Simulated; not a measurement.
C₂H₆AlF. The species carries charge 0 and has multiplicity 1. The bonds changed during the relaxation, so this is another structure than the one it started from.

Z-matrix (Å, degrees):
```
Al
C 1 2.498
F 1 1.668 2 94.4
C 1 2.498 2 31.1 3 91.3
H 1 1.586 2 84.8 3 -116.4
H 1 1.586 2 112.2 3 121.1
H 2 1.084 1 106.2 3 149.6
H 2 1.086 1 91.7 3 30.8
H 4 1.086 1 91.7 2 -122.1
H 4 1.084 1 106.2 2 119.1
```

(1) List the harmonic frequencies (cm⁻¹, unscaled) at PBE0-D4/def2-TZVP. (Estimate.)

(2) Is this a minimum?

(3) Give the ideal-gas thermochemistry at 298.15 K and 1 bar (rigid rotor, harmonic oscillator; point group Cs, symmetry number 1).

(4) Rotational constants (cm⁻¹)?

Results:

(1) Computed: 84, 147, 228, 238, 368, 419, 541, 671, 742, 806, 828, 1013, 1030, 1076, 1241, 1372, 1466, 1659, 1916, 1922, 3153, 3162, 3238, 3262.

(2) Yes, all 24 modes are real.

(3) Zero-point energy 182.9 kJ/mol; H(298) − E = 202.7 kJ/mol; entropy 328.3 J/(mol·K), of which translation 162.9, rotation 106.6, vibration 58.9; G(298) − E = 104.8 kJ/mol. Modes under 100 cm⁻¹ are hindered rotations or soft bends, so the harmonic entropy is rough.

(4) 0.3124, 0.1195, 0.1098.

Wall-clock times of runs on this molecule (10 atoms): PBE0-D4/def2-TZVP relaxation, 28 s; PBE0-D4/def2-TZVP vibrational analysis, 2.5 min. They ran on 2 threads of Arm Neoverse V1. The hosts were shared with other jobs. The program was a development build.
